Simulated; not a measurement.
HfCp2Ph2 (C₂₂H₂₀Hf), relaxed as a singlet with RKS r2SCAN-D4/def2-SVP, starting from the GFN2-xTB geometry. Force threshold 0.03 eV/Å.

In the def2 sets Hf takes a core potential; there is no spin–orbit coupling. Single mean-field runs in def2-SVP are fitted with def2-universal-jkfit. The restricted singlet is unstable towards broken spin symmetry in Hartree–Fock (as tested in another run); at r2SCAN-D4/def2-SVP this wasn't settled. The relaxation made no stability test and no search for a lower SCF solution.

Start:

```xyz
43

Hf   -0.444    0.491    0.410
C    -2.598    0.155   -0.963
C    -1.920    1.104   -1.741
C    -1.786    2.281   -0.983
C    -2.404    2.071    0.263
C    -2.895    0.745    0.290
H    -2.950   -0.806   -1.311
H    -1.630    0.985   -2.773
H    -1.408    3.224   -1.349
H    -2.621    2.839    0.993
H    -3.568    0.339    1.036
C     0.188    2.084    2.156
C     1.389    1.343    2.030
C     1.168    0.060    2.551
C    -0.161   -0.009    3.002
C    -0.769    1.239    2.772
H     0.092    3.154    2.021
H     2.347    1.737    1.724
H     1.912   -0.711    2.669
H    -0.596   -0.833    3.548
H    -1.726    1.551    3.169
C    -0.352   -1.683    0.458
C     0.866   -2.353    0.256
C     0.989   -3.728    0.382
C    -0.109   -4.495    0.729
C    -1.324   -3.872    0.952
C    -1.436   -2.496    0.820
H     1.755   -1.779   -0.004
H     1.946   -4.203    0.215
H    -0.018   -5.567    0.831
H    -2.188   -4.460    1.232
H    -2.410   -2.050    1.013
C     1.037    0.897   -1.130
C     1.259   -0.011   -2.178
C     2.122    0.263   -3.229
C     2.793    1.472   -3.280
C     2.585    2.403   -2.278
C     1.722    2.117   -1.230
H     0.733   -0.964   -2.181
H     2.267   -0.467   -4.013
H     3.466    1.690   -4.096
H     3.093    3.357   -2.314
H     1.582    2.884   -0.470
```

```
step  energy (eV)  largest force component (eV/Å)  SCF passes
   1  -24418.2179                           1.224          21
   2  -24418.6913                           0.596          25
   3  -24418.8249                           0.208          26
   4  -24418.8374                           0.054          21
   5  -24418.8406                           0.052          20
   6  -24418.8425                           0.041          20
   7  -24418.8436                           0.021          20
```

Force components are those of the run's own axes.

End:

```xyz
43

Hf   -0.4704    0.5374    0.4596
C    -2.5852    0.0097   -0.8510
C    -1.8831    0.9582   -1.6340
C    -1.8463    2.1850   -0.9174
C    -2.5336    1.9970    0.3075
C    -2.9762    0.6452    0.3616
H    -2.7771   -1.0278   -1.1219
H    -1.4241    0.7781   -2.6059
H    -1.3568    3.1017   -1.2496
H    -2.6952    2.7562    1.0730
H    -3.5378    0.1877    1.1782
C     0.2382    2.2362    2.1562
C     1.4109    1.4720    1.9076
C     1.1861    0.1583    2.3877
C    -0.1142    0.1077    2.9563
C    -0.7004    1.3904    2.8192
H     0.0917    3.2899    1.9113
H     2.3166    1.8246    1.4165
H     1.8795   -0.6799    2.3148
H    -0.5838   -0.7735    3.3942
H    -1.6904    1.6813    3.1716
C    -0.4869   -1.7438    0.5285
C     0.7290   -2.4069    0.2452
C     0.8505   -3.8018    0.2919
C    -0.2477   -4.5871    0.6533
C    -1.4615   -3.9638    0.9611
C    -1.5722   -2.5700    0.8905
H     1.6227   -1.8282   -0.0251
H     1.8087   -4.2748    0.0516
H    -0.1576   -5.6771    0.6979
H    -2.3280   -4.5674    1.2512
H    -2.5453   -2.1235    1.1340
C     1.1064    1.0415   -1.1102
C     1.3793    0.0711   -2.1015
C     2.2776    0.3060   -3.1507
C     2.9243    1.5407   -3.2547
C     2.6618    2.5320   -2.3030
C     1.7722    2.2777   -1.2525
H     0.8750   -0.9042   -2.0717
H     2.4669   -0.4775   -3.8926
H     3.6243    1.7310   -4.0743
H     3.1564    3.5065   -2.3774
H     1.5957    3.0838   -0.5270
```

By distances, no bond broke or formed. The bond that changes most is Hf1–C14, from 2.71 to 2.57 Å (atoms count from 1).

No frequencies were taken in this run, so the end may be a saddle point.

Run time 33 s (2 threads of AMD EPYC 7R13 on a shared host and a share (18 GiB) of an NVIDIA H100 80GB HBM3).
